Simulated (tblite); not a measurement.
Species: C₇H₁₁BSi.
Atom-mapped SMILES: `[CH2:1]=[CH:2][C:3]#[C:4][SiH2:5][BH:6][CH:7]1[CH2:8][CH2:9]1` (hydrogens: H10, H11 on C1; H12 on C2; H13, H14 on Si5; H15 on B6; H16 on C7; H17, H18 on C8; H19, H20 on C9)

Computed with GFN2-xTB (tblite), gas phase: L-BFGS steps from a force-field or distance-geometry start until the largest atomic force falls under 0.01 eV/Å.

Step 39: E = -636.8335 eV
```
atom  x, y, z in Å  |  force x, y, z in eV/Å
C1      3.0453   -0.0780    1.9603   -0.047  -0.015   0.038
C2      3.2499    0.0343    0.6516    0.059  -0.012   0.045
C3      2.2331    0.0121   -0.3261    0.058  -0.012   0.015
C4      1.4217   -0.0273   -1.2243   -0.001   0.045   0.058
Si5     0.0458    0.0114   -2.4679   -0.039   0.022  -0.083
B6     -1.5627    0.5928   -1.5007    0.024  -0.003   0.047
C7     -2.0691   -0.3033   -0.3360   -0.023  -0.005   0.027
C8     -1.4041   -0.2745    1.0266   -0.014  -0.008   0.031
C9     -2.8122    0.1952    0.8738   -0.042  -0.002  -0.009
H10     2.0584   -0.1890    2.3761   -0.070  -0.020  -0.023
H11     3.8569   -0.0693    2.6699    0.005   0.030  -0.077
H12     4.2572    0.1500    0.2687    0.018  -0.002  -0.054
H13     0.5155    0.9178   -3.5339    0.049  -0.012  -0.024
H14     0.0363   -1.3389   -3.0700   -0.023   0.023   0.026
H15    -2.1039    1.6152   -1.7149    0.058  -0.007   0.039
H16    -2.3165   -1.3206   -0.6380   -0.018   0.005   0.026
H17    -0.6329    0.4556    1.2191    0.021   0.018  -0.072
H18    -1.2293   -1.2224    1.5112    0.045  -0.023   0.043
H19    -3.6045   -0.4070    1.2912   -0.031  -0.046   0.007
H20    -2.9904    1.2567    0.9601   -0.028   0.023  -0.058
```

Step 40: E = -636.8358 eV
```
atom  x, y, z in Å  |  force x, y, z in eV/Å
C1      3.0442   -0.0785    1.9604   -0.042  -0.022   0.059
C2      3.2432    0.0324    0.6508    0.098  -0.002   0.062
C3      2.2287    0.0062   -0.3280    0.028  -0.012   0.004
C4      1.4196   -0.0361   -1.2284    0.005   0.053   0.057
Si5     0.0436    0.0103   -2.4720   -0.044   0.005  -0.121
B6     -1.5554    0.6052   -1.4946    0.057  -0.011   0.030
C7     -2.0605   -0.2994   -0.3371   -0.048  -0.015   0.016
C8     -1.4054   -0.2661    1.0312    0.003  -0.004   0.001
C9     -2.8184    0.1867    0.8671    0.005   0.010   0.068
H10     2.0606   -0.1934    2.3818   -0.090  -0.024  -0.022
H11     3.8589   -0.0664    2.6673   -0.008   0.034  -0.096
H12     4.2501    0.1543    0.2697    0.030  -0.006  -0.075
H13     0.5172    0.9062   -3.5489    0.035  -0.042   0.017
H14     0.0181   -1.3467   -3.0657   -0.018   0.069   0.042
H15    -2.0845    1.6368   -1.6949    0.058  -0.013   0.046
H16    -2.2952   -1.3186   -0.6394   -0.013  -0.022   0.005
H17    -0.6417    0.4719    1.2261    0.001   0.013  -0.059
H18    -1.2192   -1.2148    1.5113    0.032   0.000   0.040
H19    -3.6037   -0.4253    1.2836   -0.039  -0.043  -0.015
H20    -3.0055    1.2460    0.9566   -0.047   0.032  -0.059
```

**Question.** Estimate the geometry and energy of step 41. (The exact step hangs on the optimiser's Hessian estimate; all steps are aligned on step 40, rigid shifts and turns removed.)

**Answer.** E = -636.8390 eV, largest force 0.164 eV/Å
```
atom  x, y, z in Å  |  force x, y, z in eV/Å
C1      3.0418   -0.0796    1.9610   -0.030  -0.026   0.057
C2      3.2369    0.0297    0.6508    0.109   0.008   0.052
C3      2.2252   -0.0014   -0.3308   -0.010  -0.010  -0.007
C4      1.4174   -0.0456   -1.2327   -0.001   0.063   0.040
Si5     0.0403    0.0105   -2.4784   -0.021  -0.014  -0.109
B6     -1.5456    0.6201   -1.4858    0.083  -0.024   0.009
C7     -2.0511   -0.2959   -0.3382   -0.066  -0.026   0.001
C8     -1.4074   -0.2562    1.0367    0.021   0.005  -0.036
C9     -2.8262    0.1762    0.8592    0.062   0.020   0.150
H10     2.0615   -0.1992    2.3879   -0.099  -0.028  -0.023
H11     3.8612   -0.0620    2.6628   -0.021   0.036  -0.092
H12     4.2432    0.1593    0.2708    0.037  -0.013  -0.083
H13     0.5200    0.8919   -3.5679    0.019  -0.069   0.059
H14    -0.0061   -1.3547   -3.0587   -0.009   0.109   0.050
H15    -2.0596    1.6629   -1.6678    0.059  -0.024   0.057
H16    -2.2703   -1.3174   -0.6401   -0.007  -0.051  -0.022
H17    -0.6524    0.4918    1.2316   -0.027   0.001  -0.037
H18    -1.2063   -1.2050    1.5129    0.008   0.040   0.028
H19    -3.6031   -0.4479    1.2746   -0.038  -0.026  -0.043
H20    -3.0245    1.2334    0.9489   -0.067   0.028  -0.051
```

The energy changes by -0.0032 eV. The first-order estimate −F·Δx gives -0.0042 eV and the mean of the old and new forces, exact on a quadratic surface, -0.0031 eV. The step makes an angle of 81° with the force vector and moves no atom by more than 0.045 Å.

What follows is the cost of the whole relaxation. Hardware: an Arm Neoverse V1 with one thread (shared host). Cost: 1.5 s.
